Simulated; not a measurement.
Vertical singlet–triplet gap (eV) of eight silicon and germanium compounds: PBE beside CAM-B3LYP, computed with an electronic-structure code for isolated molecules in the bases named; differences from unrounded values. The eight are the first of their class met in an unordered collection, after screening for sound electronic states; none was chosen by its value. Functionals give these values as differences of separate SCF runs (ΔSCF), EOM-CCSD as a root; each molecule has one DFT geometry for both levels.

```json
[
 {"molecule": "C3H6OSi, SMILES O=C1CC[SiH2]1", "basis": "def2-TZVPD", "CAM-B3LYP": "2.54", "PBE": "2.40", "difference": "-0.14"},
 {"molecule": "CH12N2Si3, SMILES C[Si](N)(N)[SiH2][SiH3]", "basis": "def2-SVPD", "CAM-B3LYP": "5.71", "PBE": "4.91", "difference": "-0.80"},
 {"molecule": "C4H10Si2, SMILES C=C1CC[Si@H]1[SiH3]", "basis": "def2-SVPD", "CAM-B3LYP": "3.89", "PBE": "3.85", "difference": "-0.04"},
 {"molecule": "C3H10ClNSi, SMILES CN(C)[Si@@H](C)Cl", "basis": "def2-SVPD", "CAM-B3LYP": "6.22", "PBE": "5.63", "difference": "-0.59"},
 {"molecule": "CH8FNSi2, SMILES N[SiH2][SiH2]CF", "basis": "def2-TZVPD", "CAM-B3LYP": "5.08", "PBE": "4.37", "difference": "-0.71"},
 {"molecule": "Si(F)(SH)3 (FH3S3Si), SMILES F[Si](S)(S)S", "basis": "def2-SVPD", "CAM-B3LYP": "6.06", "PBE": "5.60", "difference": "-0.46"},
 {"molecule": "ClGeH5OSi, SMILES Cl[SiH2][O][GeH3]", "basis": "def2-SVPD", "CAM-B3LYP": "6.98", "PBE": "5.90", "difference": "-1.08"},
 {"molecule": "GeBr₂, SMILES [Br][Ge][Br] (connectivity only; charge and spin as stated), neutral, multiplicity 1", "basis": "def2-SVPD", "CAM-B3LYP": "2.60", "PBE": "2.55", "difference": "-0.05"}
]
```

PBE lies below CAM-B3LYP in 8 and above it in 0 of the eight; the mean signed difference is -0.48 and the largest -1.08 eV.
